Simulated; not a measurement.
An input meant for Si₃₉H₄₄, a nanocrystal cut from hexagonal silicon (charge 0, singlet).

```yaml
crystal:
  periodic: [false, false, false]
  atoms:
    - {symbol: Si, position_ang: [-1.277303, -4.784105, -0.586622]}
    - {symbol: Si, position_ang: [-3.235455, -3.707416, 0.146784]}
    - {symbol: Si, position_ang: [-3.436819, -3.711546, 2.504950]}
    - {symbol: Si, position_ang: [-3.229023, -1.511477, -3.016049]}
    - {symbol: Si, position_ang: [-3.216226, -1.496274, -0.653085]}
    - {symbol: Si, position_ang: [-5.126505, -0.381231, 0.143975]}
    - {symbol: Si, position_ang: [-3.245012, -1.506966, 3.318520]}
    - {symbol: Si, position_ang: [-5.217192, -0.504598, 2.506259]}
    - {symbol: Si, position_ang: [-5.094590, 1.843544, -0.616047]}
    - {symbol: Si, position_ang: [2.563957, -4.730810, -0.689098]}
    - {symbol: Si, position_ang: [0.648236, -3.684702, 0.189519]}
    - {symbol: Si, position_ang: [0.817535, -3.686016, 2.548244]}
    - {symbol: Si, position_ang: [0.610447, -1.514445, -2.983982]}
    - {symbol: Si, position_ang: [-1.303802, -0.415107, -3.801769]}
    - {symbol: Si, position_ang: [0.617168, -1.481458, -0.621057]}
    - {symbol: Si, position_ang: [-1.309712, -0.394606, 0.166365]}
    - {symbol: Si, position_ang: [0.599922, -1.479898, 3.340839]}
    - {symbol: Si, position_ang: [-1.328220, -0.400950, 2.525592]}
    - {symbol: Si, position_ang: [-1.300338, 1.798353, -3.001350]}
    - {symbol: Si, position_ang: [-1.282598, 1.809212, -0.638182]}
    - {symbol: Si, position_ang: [-3.171766, 2.967455, 0.136466]}
    - {symbol: Si, position_ang: [-1.315374, 1.814654, 3.323708]}
    - {symbol: Si, position_ang: [-3.053771, 3.172779, 2.490305]}
    - {symbol: Si, position_ang: [4.481280, -3.660375, 0.161352]}
    - {symbol: Si, position_ang: [4.471205, -1.464235, -2.971379]}
    - {symbol: Si, position_ang: [2.529372, -0.420731, -3.793983]}
    - {symbol: Si, position_ang: [4.454781, -1.438332, -0.604055]}
    - {symbol: Si, position_ang: [2.518558, -0.367210, 0.185545]}
    - {symbol: Si, position_ang: [2.523335, -0.370060, 2.550719]}
    - {symbol: Si, position_ang: [2.499813, 1.801749, -3.017063]}
    - {symbol: Si, position_ang: [0.594911, 2.939757, -3.798816]}
    - {symbol: Si, position_ang: [2.517655, 1.821566, -0.653101]}
    - {symbol: Si, position_ang: [0.619629, 2.904545, 0.190194]}
    - {symbol: Si, position_ang: [2.581209, 1.842774, 3.337271]}
    - {symbol: Si, position_ang: [0.631851, 2.897002, 2.556174]}
    - {symbol: Si, position_ang: [0.591694, 5.141801, -2.962777]}
    - {symbol: Si, position_ang: [0.596102, 5.116382, -0.594158]}
    - {symbol: Si, position_ang: [4.438072, 2.928765, 0.118016]}
    - {symbol: Si, position_ang: [4.477540, 2.948611, 2.485928]}
    - {symbol: H, position_ang: [-1.259246, -6.225355, -0.138556]}
    - {symbol: H, position_ang: [-1.244564, -4.758785, -2.095867]}
    - {symbol: H, position_ang: [-4.437496, -4.407942, -0.445404]}
    - {symbol: H, position_ang: [-4.824828, -4.194462, 2.853237]}
    - {symbol: H, position_ang: [-2.449850, -4.656360, 3.137942]}
    - {symbol: H, position_ang: [-3.260905, -2.937717, -3.508757]}
    - {symbol: H, position_ang: [-4.470903, -0.815902, -3.517581]}
    - {symbol: H, position_ang: [-6.343876, -1.074293, -0.424643]}
    - {symbol: H, position_ang: [-3.230089, -1.497499, 4.829167]}
    - {symbol: H, position_ang: [-6.374897, -1.393658, 2.891873]}
    - {symbol: H, position_ang: [-5.460366, 0.853758, 3.109979]}
    - {symbol: H, position_ang: [-5.076075, 1.838916, -2.125640]}
    - {symbol: H, position_ang: [-6.339178, 2.566716, -0.161596]}
    - {symbol: H, position_ang: [2.559632, -6.196511, -0.328457]}
    - {symbol: H, position_ang: [2.556798, -4.616354, -2.193770]}
    - {symbol: H, position_ang: [-0.179711, -4.633665, 3.159362]}
    - {symbol: H, position_ang: [2.195935, -4.169793, 2.928978]}
    - {symbol: H, position_ang: [0.604608, -2.950845, -3.454343]}
    - {symbol: H, position_ang: [-1.259951, -0.400005, -5.312486]}
    - {symbol: H, position_ang: [0.575910, -1.444601, 4.851620]}
    - {symbol: H, position_ang: [-2.553144, 2.502380, -3.472019]}
    - {symbol: H, position_ang: [-3.153930, 4.352021, -0.470770]}
    - {symbol: H, position_ang: [-1.328995, 1.791440, 4.834777]}
    - {symbol: H, position_ang: [-4.384540, 2.899227, 3.140136]}
    - {symbol: H, position_ang: [-2.669576, 4.598241, 2.809965]}
    - {symbol: H, position_ang: [5.735153, -4.357093, -0.308637]}
    - {symbol: H, position_ang: [4.454734, -3.701805, 1.667988]}
    - {symbol: H, position_ang: [4.543118, -2.890140, -3.461095]}
    - {symbol: H, position_ang: [5.691938, -0.735986, -3.477253]}
    - {symbol: H, position_ang: [2.509615, -0.426817, -5.305142]}
    - {symbol: H, position_ang: [5.658689, -0.680854, -0.094064]}
    - {symbol: H, position_ang: [3.750476, -1.117902, 3.022412]}
    - {symbol: H, position_ang: [3.744510, 2.511155, -3.501947]}
    - {symbol: H, position_ang: [0.588132, 2.938137, -5.310014]}
    - {symbol: H, position_ang: [2.586914, 1.844463, 4.848394]}
    - {symbol: H, position_ang: [0.606715, 4.334927, 3.025556]}
    - {symbol: H, position_ang: [-0.632240, 5.868598, -3.463137]}
    - {symbol: H, position_ang: [1.810008, 5.876117, -3.465806]}
    - {symbol: H, position_ang: [-0.624966, 5.825715, -0.063318]}
    - {symbol: H, position_ang: [1.816057, 5.835790, -0.073502]}
    - {symbol: H, position_ang: [5.665362, 2.232094, -0.415169]}
    - {symbol: H, position_ang: [4.439403, 4.342203, -0.409847]}
    - {symbol: H, position_ang: [5.727283, 2.262931, 2.980565]}
    - {symbol: H, position_ang: [4.497801, 4.373139, 2.982767]}
basis:
  gaussian: {orbitals: cc-pVDZ, fitting: {mean_field: def2-universal-jkfit}, final_grid: {core_spheres: 5, valence_spheres: 4, degree: 11}}
total_charge: -3
magnetization: {spin_polarized: true, initial_magnetization: 1}
hamiltonian: {xc: {name: HF}}
scf: {omitted_lower_state_checks: [starts]}
```

```sh
$ dft run in.yaml --threads 11 --pin off --events-out ev --progress --plain --max-ram 110592MiB --backend cuda --devices 0, --max-vram 75GiB
```

Output, abridged:

```
Functional definition: HF
5784 factors; integrals over basis functions are off by at most 3.1e-1 eV
mean field evaluation 1: about -307300.1378 eV, gradient 4.8e1 eV
mean field evaluation 2: about -307304.5644 eV, gradient 5.6e1 eV
mean field evaluation 4: about -307325.4452 eV, gradient 4.3e0 eV
mean field evaluation 8: about -307325.7190 eV, gradient 4.4e-1 eV
mean field evaluation 16: about -307326.4057 eV, gradient 8.6e-1 eV
mean field -307326.59601571 eV, -11294.0440901286 hartree, gradient 1.1e-5 eV, S^2 1.767432; 0 other end points of the search recorded, 0 dependent functions left out
reference -307326.59601571 eV, -11294.0440901286 hartree; 297, 296 occupied and 625, 626 virtual orbitals, 5784 factors
Total energy: -307326.59601571 eV, -11294.0440901286 hartree
Checks for a lower state left out: starts
```

Problem. What is wrong with this run?

Solution. The charge is far from what the species holds (-3 typed, 0 meant). The run converged. The result belongs to that input, not to the species as meant. The highest occupied level of an anion often lies above zero with these methods, and sets without diffuse functions describe the outer electron poorly. The charge -3 doublet is spin-contaminated (final ⟨S²⟩ up to 1.77, 0.75 for a pure state).

The run behind this (83 atoms in its input) took 44 s of wall time on one NVIDIA H100 GPU, with 11 threads of AMD EPYC 7R13. The host was shared, so the time is rough. The program was a development build.
